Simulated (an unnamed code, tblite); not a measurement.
Species of one formula, C$_{4}$H$_{16}$CrF$_{2}$N$_{4}$⁺ (quartet), each relaxed with PBE-D4/def2-SVP in the unnamed code.

The xTB rows come from tblite. Correlated methods freeze 15 core orbitals; core or outer-core shells of Cr are correlated, in sets that lack core-valence functions. Single mean-field runs in def2-TZVP are fitted with def2-universal-jkfit.

Other spin states weren't relaxed.

A: cis-[CrF2(en)2]+ (C4H16CrF2N4⁺)

```xyz
27

C     1.176   -2.321    0.812
C     1.327   -1.417    2.031
C    -1.759    1.153   -1.862
C    -1.901    1.880   -0.528
Cr    0.600    0.365   -0.235
F     2.092   -0.241   -1.068
F     1.014    2.128   -0.147
N     0.139   -1.748   -0.094
N     1.620   -0.045    1.557
N    -0.329    0.830   -2.063
N    -1.304    1.042    0.550
H    -0.803   -2.019    0.225
H     0.258   -2.152   -1.034
H     0.942   -3.362    1.118
H     2.122   -2.329    0.237
H     0.383   -1.388    2.616
H     2.115   -1.810    2.708
H     2.580    0.012    1.175
H     1.555    0.660    2.303
H     0.214    1.685   -2.269
H    -0.169    0.180   -2.845
H    -2.174    1.773   -2.685
H    -2.333    0.202   -1.852
H    -1.316    2.820   -0.555
H    -2.963    2.133   -0.327
H    -1.979    0.331    0.867
H    -1.104    1.639    1.365
```

B: trans-[CrF2(en)2]+ (C4H16CrF2N4⁺)

```csv
atom,x (Å),y (Å),z (Å)
C1,-2.297,0.339,1.766
C2,-1.486,1.620,1.917
C3,2.452,-0.821,-1.350
C4,1.331,-1.140,-2.331
Cr5,0.000,0.000,-0.001
F6,-0.436,1.352,-1.169
F7,0.436,-1.351,1.168
N8,-2.050,-0.210,0.409
N9,-0.062,1.305,1.645
N10,2.016,0.315,-0.500
N11,0.096,-1.409,-1.555
H12,-2.508,0.369,-0.313
H13,-2.418,-1.168,0.334
H14,-3.374,0.529,1.956
H15,-1.950,-0.422,2.495
H16,-1.807,2.368,1.162
H17,-1.636,2.065,2.924
H18,0.348,0.752,2.415
H19,0.487,2.170,1.541
H20,2.004,1.196,-1.038
H21,2.653,0.434,0.300
H22,3.399,-0.607,-1.889
H23,2.629,-1.685,-0.677
H24,1.128,-0.263,-2.979
H25,1.613,-1.991,-2.987
H26,0.156,-2.316,-1.065
H27,-0.724,-1.434,-2.177
```

Problem. Estimate their order by electronic energy at RPA@PBE/def2-TZVP, counted from the lowest.

Solution. B (0.0) < A (9.1), in kcal/mol.

Problem. Do the other levels pick the same lowest one?

Solution. All that were run do. Energies above each level's lowest (kcal/mol):

```json
{"level": "GFN1-xTB", "A": "7.8", "B": "0.0"}
{"level": "GFN2-xTB", "A": "3.3", "B": "0.0"}
{"level": "HF/def2-TZVP", "A": "11.3", "B": "0.0"}
{"level": "PBE-D4/def2-SVP", "A": "6.8", "B": "0.0"}
{"level": "PBE-D4/def2-TZVP", "A": "8.3", "B": "0.0"}
{"level": "r2SCAN-D4/def2-TZVP", "A": "8.9", "B": "0.0"}
{"level": "PBE0-D4/def2-SVP", "A": "8.3", "B": "0.0"}
{"level": "PBE0-D4/def2-TZVP", "A": "9.4", "B": "0.0"}
{"level": "BHLYP-D4/def2-TZVP", "A": "10.4", "B": "0.0"}
{"level": "RPA@PBE/def2-TZVP", "A": "9.1", "B": "0.0"}
{"level": "MP2/def2-TZVP", "A": "10.5", "B": "0.0"}
```
Point groups (tolerance 0.1 Å): A C2, B D2. A and B have the same bonds, so they are conformers or stereoisomers.

Timing: 20 timed runs behind this (inputs of 27 atoms; wall time), on 1 to 2 threads of AMD EPYC 7R13, plus one NVIDIA H100 GPU for 16 of the runs. Among them: PBE-D4/def2-SVP single point in the unnamed code (2 runs), 3.9 to 4.9 s each on one NVIDIA H100 GPU, with 2 threads; MP2/def2-TZVP single point in the unnamed code (2 runs), 4.2 to 5 s each on one NVIDIA H100 GPU, with 2 threads; PBE0-D4/def2-SVP single point in the unnamed code (2 runs), 4.3 to 5.5 s each on one NVIDIA H100 GPU, with 2 threads; BHLYP-D4/def2-TZVP single point in the unnamed code (2 runs), 4.8 to 6.5 s each on one NVIDIA H100 GPU, with 2 threads; r2SCAN-D4/def2-TZVP single point in the unnamed code (2 runs), 6 s each on one NVIDIA H100 GPU, with 2 threads. Each time covers all that its run computed. The hosts and some GPUs were shared, so the times are rough. The unnamed code was a development build.
